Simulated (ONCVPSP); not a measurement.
# Transferability test, ONCV potential for Zn

ONCVPSP 4.0.1 input, shortened (lines: element, Z, core and valence counts, functional; n l f; lmax; l rc ep ncon nbas qcut; lloc lpopt rc5 dvloc0; l nproj debl; icmod fcfact rcfact), PBEsol, fully relativistic:

```
  Zn 30.00    3    3  -116133      upf
    1    0    2.00
    2    0    2.00
    2    1    6.00
    3    0    2.00
    3    1    6.00
    3    2    9.00
    3
    0    1.10    0.00    4    9    9.10
    1    0.80    0.00    4    8   16.50
    2    1.30    0.00    4    9   12.10
    3    1.25    0.36    3    6    8.10
    4    3    0.55    0.00
    0    3    2.60
    1    2    2.00
    2    2    1.80
    3    3    2.90
    1    0.20    0.00
```

Open shells are filled in proportion to 2j + 1.

In the s channel the program set the typed energies aside and used -6.272, 0.250, 2.850 Ha. In the p channel the program set the typed energies aside and used -4.550, 0.250 Ha (j = l + 1/2; the other j can differ). In the d channel the program set the typed energies aside and used -1.857, 0.250 Ha (j = l + 1/2; the other j can differ).

Energies are relative to the spin-unpolarised reference configuration 3s2 3p6 3d9; without spin polarisation the order of configurations can differ from experiment. Not all tests gave a result: 1 of 4 tests not solved or not reliable.

```tsv
valence configuration	charge	ΔE all-electron (eV)	error AE − PS (meV)
3s2 3p6 3d10 4s2	0	-68.759	+12
3s2 3p6 3d10 4s1	+1	-58.858	+25
3s2 3p6 3d10	+2	-40.509	+49
```

Levels in the configuration 3s2 3p6 3d10 4s2:

| level | all-electron (eV) | pseudo (eV) |
| --- | --- | --- |
| 3s j=1/2 | -128.886 | -128.812 |
| 3p j=3/2 | -82.231 | -82.198 |
| 3p j=1/2 | -85.298 | -85.262 |
| 3d j=5/2 | -10.026 | -10.067 |
| 3d j=3/2 | -10.383 | -10.424 |
| 4s j=1/2 | -5.998 | -5.989 |

Timing: the ONCVPSP run behind this needed 8 s (wall time) on one thread (processor not recorded).
